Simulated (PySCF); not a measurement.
Correlation energy of Rn³⁺ (radon, charge +3)

[Xe] 4f14 5d10 6s2 6p3, high-spin 4S determinant. Computed with PySCF 2.14 in aug-cc-pVTZ-PP with ECP60MDF, with scalar relativity through the core potential. Frozen: 5s2 5p6 5d10; 5 electrons correlated.

```json
{"level": "CCSD", "correlation energy (mhartree)": "-63.41"}
{"level": "(T)", "correlation energy (mhartree)": "-1.21"}
{"level": "CCSD(T)", "correlation energy (mhartree)": "-64.62"}
```

Diagnostics: T1 = 0.0020, D1 = 0.0047, largest double amplitude 0.036.

Problem. Is a single reference adequate?

Solution. Yes, within this model without spin-orbit coupling: T1 lies below 0.03 and no double amplitude reaches 0.07.

Spin-orbit coupling is strong in this species, so the high-spin LS determinant is a model state.
